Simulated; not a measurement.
# Nudged elastic band run: BF2H3O

Input:

```yaml
crystal:
  periodic: [false, false, false]
  atoms:
    - { symbol: B, position_ang: [-0.148085, -0.513258, -0.068719] }
    - { symbol: O, position_ang: [-0.412984, 0.212192, 1.035487] }
    - { symbol: H, position_ang: [-1.065892, -0.163506, 1.622052] }
    - { symbol: F, position_ang: [0.740989, -0.032268, -0.897556] }
    - { symbol: H, position_ang: [-0.691585, -1.552744, -0.297281] }
    - { symbol: F, position_ang: [0.616569, 2.596077, 1.724746] }
    - { symbol: H, position_ang: [0.287186, 1.775708, 1.46437] }
basis:
  gaussian: { orbitals: def2-SVP }
hamiltonian:
  xc: { name: BHLYP }
neb:
  order_check: false
  images: 7
  f_tol: 0.05
  max_iterations: 60
  final_atoms:
    - { symbol: B, position_ang: [-0.17787157, 0.28414521, -0.10458072] }
    - { symbol: O, position_ang: [-0.20239811, 0.04035423, 1.66197074] }
    - { symbol: H, position_ang: [-0.60817727, 0.8252054, 2.03884597] }
    - { symbol: F, position_ang: [1.15712337, 0.2886704, -0.29157144] }
    - { symbol: H, position_ang: [-0.80180781, -0.65282266, -0.51364846] }
    - { symbol: F, position_ang: [-0.756309, 1.50103463, -0.15278958] }
    - { symbol: H, position_ang: [0.7156384, 0.03561379, 1.94487248] }
  initial_path:
    images:
      - { positions_ang: [[-0.148085, -0.513258, -0.068719], [-0.412984, 0.212192, 1.035487], [-1.065892, -0.163506, 1.622052], [0.740989, -0.032268, -0.897556], [-0.691585, -1.552744, -0.297281], [0.616569, 2.596077, 1.724746], [0.287186, 1.775708, 1.46437]] }
      - { positions_ang: [[-0.09831525, -0.40188319, -0.03924729], [-0.31691601, 0.1944127, 1.22534417], [-1.03247965, -0.16300678, 1.74896683], [0.86083479, -0.04065008, -0.81393313], [-0.75601477, -1.21723958, -0.3677753], [0.46243389, 2.32677833, 1.38656212], [0.20665501, 1.6237896, 1.44318159]] }
      - { positions_ang: [[-0.0485455, -0.29050837, -0.00977558], [-0.22084803, 0.17663339, 1.41520134], [-0.99906731, -0.16250756, 1.87588167], [0.98068059, -0.04903216, -0.73031026], [-0.82044454, -0.88173516, -0.4382696], [0.30829877, 2.05747966, 1.04837825], [0.12612401, 1.47187119, 1.42199319]] }
      - { positions_ang: [[0.00122425, -0.17913356, 0.01969613], [-0.12478004, 0.15885409, 1.6050585], [-0.96565496, -0.16200833, 2.0027965], [1.10052638, -0.05741424, -0.64668738], [-0.8848743, -0.54623074, -0.5087639], [0.15416366, 1.78818099, 0.71019437], [0.04559302, 1.31995279, 1.40080478]] }
      - { positions_ang: [[0.050994, -0.06775875, 0.04916784], [-0.02871206, 0.14107478, 1.79491567], [-0.93224261, -0.16150911, 2.12971133], [1.22037218, -0.06579631, -0.56306451], [-0.94930407, -0.21072632, -0.5792582], [2.854e-05, 1.51888232, 0.3720105], [-0.03493798, 1.16803439, 1.37961637]] }
      - { positions_ang: [[-0.00622239, 0.02021724, 0.0107307], [-0.07213357, 0.11589465, 1.76167944], [-0.85122628, 0.08516952, 2.10699499], [1.20455997, 0.02282036, -0.49519124], [-0.91243001, -0.3212504, -0.56285577], [-0.18905585, 1.5144204, 0.24081048], [0.15270612, 0.88492924, 1.5209304]] }
      - { positions_ang: [[-0.06343879, 0.10819323, -0.02770644], [-0.11555508, 0.09071451, 1.72844321], [-0.77020994, 0.33184815, 2.08427865], [1.18874777, 0.11143704, -0.42731798], [-0.87555594, -0.43177449, -0.54645333], [-0.37814023, 1.50995848, 0.10961046], [0.34035021, 0.60182409, 1.66224443]] }
      - { positions_ang: [[-0.12065518, 0.19616922, -0.06614358], [-0.1589766, 0.06553437, 1.69520698], [-0.6891936, 0.57852677, 2.06156231], [1.17293557, 0.20005372, -0.35944471], [-0.83868188, -0.54229857, -0.53005089], [-0.56722462, 1.50549655, -0.02158956], [0.52799431, 0.31871894, 1.80355845]] }
      - { positions_ang: [[-0.17787157, 0.28414521, -0.10458072], [-0.20239811, 0.04035423, 1.66197074], [-0.60817727, 0.8252054, 2.03884597], [1.15712337, 0.2886704, -0.29157144], [-0.80180781, -0.65282266, -0.51364846], [-0.756309, 1.50103463, -0.15278958], [0.7156384, 0.03561379, 1.94487248]] }
```

Command:

```bash
$ dft run input.yaml --threads 1 --pin off --max-ram 2048MiB --backend cpu --events-out ev --progress --plain --runs-dir out
```

Output, in part (warnings, iteration lines, the closing report on the highest movable image, with atoms numbered from 0):

```
NEB end point (image 0): max|allowed force component| = 2.462e-3 eV/Å (the criterion of neb.relax_end_points is 1.000e-2)
NEB end point (image 8): max|allowed force component| = 1.525e-2 eV/Å (the criterion of neb.relax_end_points is 1.000e-2)
NEB iter   1: max|band force component| = 3.777e1 eV/Å  barrier→ = 6.0468 eV  barrier← = 6.4198 eV  Δτ_max = 0.1995 Å  (225 SCF iters)
NEB iter   2: max|band force component| = 3.565e0 eV/Å  barrier→ = 1.1027 eV  barrier← = 1.4758 eV  Δτ_max = 0.1954 Å  (237 SCF iters)
NEB iter   3: max|band force component| = 1.902e0 eV/Å  barrier→ = 0.9871 eV  barrier← = 1.3601 eV  Δτ_max = 0.2000 Å  (213 SCF iters)
NEB iter   4: max|band force component| = 3.449e0 eV/Å  barrier→ = 1.0005 eV  barrier← = 1.3735 eV  Δτ_max = 0.1005 Å  (208 SCF iters)
NEB iter   5: max|band force component| = 9.005e-1 eV/Å  barrier→ = 0.8738 eV  barrier← = 1.2468 eV  Δτ_max = 0.0813 Å  (211 SCF iters)
NEB iter   6: max|band force component| = 6.520e-1 eV/Å  barrier→ = 0.8211 eV  barrier← = 1.1941 eV  Δτ_max = 0.0876 Å  (213 SCF iters)
NEB iter   7: max|band force component| = 7.338e-1 eV/Å  barrier→ = 0.7694 eV  barrier← = 1.1425 eV  Δτ_max = 0.0436 Å  (209 SCF iters)
NEB iter   8: max|band force component| = 5.414e-1 eV/Å  barrier→ = 0.7384 eV  barrier← = 1.1115 eV  Δτ_max = 0.0441 Å  (216 SCF iters)
NEB iter   9: max|band force component| = 5.660e-1 eV/Å  barrier→ = 0.7178 eV  barrier← = 1.0909 eV  CI = image 4  Δτ_max = 0.0875 Å  (209 SCF iters)
NEB iter  10: max|band force component| = 5.764e-1 eV/Å  barrier→ = 0.8085 eV  barrier← = 1.1815 eV  CI = image 4  Δτ_max = 0.0706 Å  (210 SCF iters)
NEB iter  11: max|band force component| = 3.762e-1 eV/Å  barrier→ = 0.7954 eV  barrier← = 1.1685 eV  CI = image 4  Δτ_max = 0.0857 Å  (207 SCF iters)
NEB iter  12: max|band force component| = 1.466e0 eV/Å  barrier→ = 0.7880 eV  barrier← = 1.1611 eV  CI = image 4  Δτ_max = 0.0434 Å  (184 SCF iters)
NEB iter  13: max|band force component| = 5.790e-1 eV/Å  barrier→ = 0.7877 eV  barrier← = 1.1607 eV  CI = image 4  Δτ_max = 0.0419 Å  (202 SCF iters)
NEB iter  14: max|band force component| = 4.114e-1 eV/Å  barrier→ = 0.7876 eV  barrier← = 1.1607 eV  CI = image 4  Δτ_max = 0.0100 Å  (172 SCF iters)
NEB iter  15: max|band force component| = 1.335e-1 eV/Å  barrier→ = 0.7876 eV  barrier← = 1.1606 eV  CI = image 4  Δτ_max = 0.0044 Å  (153 SCF iters)
NEB iter  16: max|band force component| = 4.724e-2 eV/Å  barrier→ = 0.7876 eV  barrier← = 1.1606 eV  CI = image 4  Δτ_max = 0.0000 Å  (323 SCF iters)
Total energy: -8198.44424720 eV, -301.2872689795 hartree
Atom 0 at     0.012973     0.090828     0.131730 Å, force     0.000355     0.000811    -0.008764 eV/Å
Atom 1 at    -0.024336     0.038501     1.620279 Å, force    -0.008900     0.007646    -0.000157 eV/Å
Atom 2 at    -0.838757    -0.312229     1.976554 Å, force     0.003911    -0.004635     0.004768 eV/Å
Atom 3 at     1.194896    -0.230923    -0.370651 Å, force    -0.000786    -0.000704     0.001880 eV/Å
Atom 4 at    -0.987527    -0.237838    -0.436696 Å, force     0.004227     0.003771     0.005459 eV/Å
Atom 5 at     0.001257     1.719956     0.323831 Å, force     0.000567     0.001105    -0.000800 eV/Å
Atom 6 at    -0.032309     1.253905     1.338051 Å, force     0.000626    -0.007995    -0.002386 eV/Å
Dipole moment:    -0.503366    -0.066782     0.509431 e Å
```

The forces met the threshold. A vibrational analysis at the climbing image gives one clearly imaginary mode, 1195i cm⁻¹: a first-order saddle point. The orbitals stay closed-shell, which can raise the energy where a bond breaks towards radicals; this wasn't checked here.

Final band (atoms are numbered from 1 in the order of the input):

| image | path coordinate (Å) | energy (kJ/mol) | F6–H7 (Å) | B1–F6 (Å) | O2–H7 (Å) |
| --- | --- | --- | --- | --- | --- |
| 0 | 0.00 | 0.0 | 0.92 | 3.67 | 1.77 |
| 1 | 0.77 | 1.1 | 0.92 | 3.40 | 1.77 |
| 2 | 1.54 | 2.6 | 0.92 | 3.02 | 1.84 |
| 3 | 2.31 | 9.2 | 0.92 | 2.43 | 1.83 |
| 4 | 3.08 | 76.0 | 1.12 | 1.64 | 1.25 |
| 5 | 3.80 | -25.3 | 1.98 | 1.37 | 0.96 |
| 6 | 4.51 | -31.5 | 2.44 | 1.35 | 0.96 |
| 7 | 5.23 | -33.7 | 2.70 | 1.35 | 0.96 |
| 8 | 5.95 | -36.0 | 2.95 | 1.35 | 0.96 |

Run time: 3.9 min on 1 thread of Arm Neoverse V1, on a shared host, peak memory 0.13 GiB.
